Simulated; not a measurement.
All-electron atom: Lv in [Rn] 5f14 6d10 7s1 7p5 (a chosen configuration; the ground configuration is not known).

Method: Dirac Kohn-Sham, BLYP, spin-unpolarised, spherical densities, finite nucleus; open shells are shared between the two j in proportion to 2j + 1; Fermi nuclear charge, rms radius 6.12 fm (estimated from 0.836 A^(1/3) + 0.57 fm); computed with a radial shooting solver on a logarithmic mesh with Libxc functionals.

Energy parts (eV):
| part | energy |
|---|---|
| total | -1421540.87 |
| kinetic | 2120190.97 |
| electron-nucleus | -4019999.60 |
| Hartree | 498915.09 |
| exchange-correlation | -20647.33 |

Orbitals (lengths in bohr, moments of r in powers of bohr; r(90%) holds 90 % of the orbital's charge):
orbital	occ.	eigenvalue (eV)	<1/r>	<r^2>	r(90%)
1s1/2	2	-210996.7	204.4	0.0001238	0.0176
2s1/2	2	-43655.22	55.60	0.001743	0.0610
2p1/2	2	-42729.85	57.03	0.001095	0.0509
2p3/2	4	-29408.70	30.00	0.002242	0.0699
3s1/2	2	-11803.23	19.23	0.01164	0.149
3p1/2	2	-11310.95	19.46	0.01005	0.141
3p3/2	4	-8069.758	12.29	0.01603	0.176
3d3/2	4	-7260.325	12.19	0.01168	0.155
3d5/2	6	-6733.744	11.21	0.01317	0.164
4s1/2	2	-3439.731	8.117	0.05236	0.309
4p1/2	2	-3189.374	8.098	0.05034	0.305
4p3/2	4	-2254.878	5.671	0.07411	0.368
4d3/2	4	-1857.833	5.504	0.06986	0.363
4d5/2	6	-1713.335	5.154	0.07646	0.379
4f5/2	6	-1193.777	4.946	0.06463	0.360
4f7/2	8	-1150.762	4.816	0.06749	0.367
5s1/2	2	-931.2710	3.753	0.1999	0.594
5p1/2	2	-815.7855	3.669	0.2052	0.606
5p3/2	4	-541.0151	2.730	0.2973	0.728
5d3/2	4	-370.8796	2.532	0.3298	0.776
5d5/2	6	-333.0636	2.387	0.3608	0.811
5f5/2	6	-129.9640	2.045	0.4655	0.947
5f7/2	8	-121.4323	1.991	0.4875	0.970
6s1/2	2	-190.1878	1.701	0.7940	1.18
6p1/2	2	-146.0377	1.598	0.8852	1.26
6p3/2	4	-83.2439	1.198	1.368	1.57
6d3/2	4	-30.7021	0.9639	2.082	1.98
6d5/2	6	-25.0599	0.8969	2.376	2.12
7s1/2	1	-22.1284	0.6718	4.269	2.80
7p1/2	1.66667	-11.4027	0.5646	6.001	3.37
7p3/2	3.33333	-4.5428	0.3877	12.16	4.88

The highest occupied level is 7p3/2 at -4.543 eV. Summed over all electrons, <r^2> = 100.8 bohr^2, which gives a Langevin (diamagnetic) susceptibility term of -79.8 x 10^-6 cm^3/mol. The electron density at the nucleus is 5.053e+07 e/bohr^3.

The run behind this needed 0.23 s of wall time on one thread (processor not recorded).
